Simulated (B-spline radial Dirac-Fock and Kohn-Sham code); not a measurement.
The Mc atom: differential elastic cross section for electrons at 1.24 keV

These are calculated numbers from a radial atomic solver; the model is relativistic (Dirac) partial waves in the static field of the Dirac-Fock atom with Furness-McCarthy exchange, without polarisation or absorption potentials.

| θ (°) | dσ/dΩ (a₀²/sr) | Sherman function |
| --- | --- | --- |
| 5 | 94.6 | 0.000 |
| 10 | 19.4 | 0.004 |
| 15 | 5.77 | 0.016 |
| 20 | 2.75 | 0.017 |
| 25 | 1.57 | -0.012 |
| 30 | 0.896 | -0.069 |
| 35 | 0.525 | -0.124 |
| 40 | 0.376 | -0.086 |
| 45 | 0.358 | 0.046 |
| 50 | 0.372 | 0.160 |
| 55 | 0.346 | 0.232 |
| 60 | 0.257 | 0.283 |
| 65 | 0.139 | 0.319 |
| 70 | 0.0474 | 0.147 |
| 75 | 0.0297 | -0.824 |
| 80 | 0.0916 | -0.439 |
| 85 | 0.195 | -0.193 |
| 90 | 0.280 | -0.077 |
| 95 | 0.296 | -0.004 |
| 100 | 0.233 | 0.059 |
| 105 | 0.126 | 0.135 |
| 110 | 0.0344 | 0.221 |
| 115 | 0.0105 | -0.984 |
| 120 | 0.0685 | -0.436 |
| 125 | 0.176 | -0.251 |
| 130 | 0.270 | -0.182 |
| 135 | 0.293 | -0.150 |
| 140 | 0.227 | -0.140 |
| 145 | 0.107 | -0.160 |
| 150 | 0.0129 | -0.332 |
| 155 | 0.0275 | 0.147 |
| 160 | 0.196 | 0.038 |
| 165 | 0.498 | 0.014 |
| 170 | 0.846 | 0.006 |
| 175 | 1.12 | 0.002 |

The total elastic cross section is 11.9 a₀², the first transport cross section 2.52 a₀² and the second, weighted with (3/2) sin²θ, 2.73 a₀². The mean deflection is ⟨1 − cos θ⟩ = 0.211, and 9.8 % of the collisions scatter beyond 90°.

On this grid of angles the cross section has minima near 45°, 75°, 115°, 150°, from interference among the few low partial waves with large phase shifts.
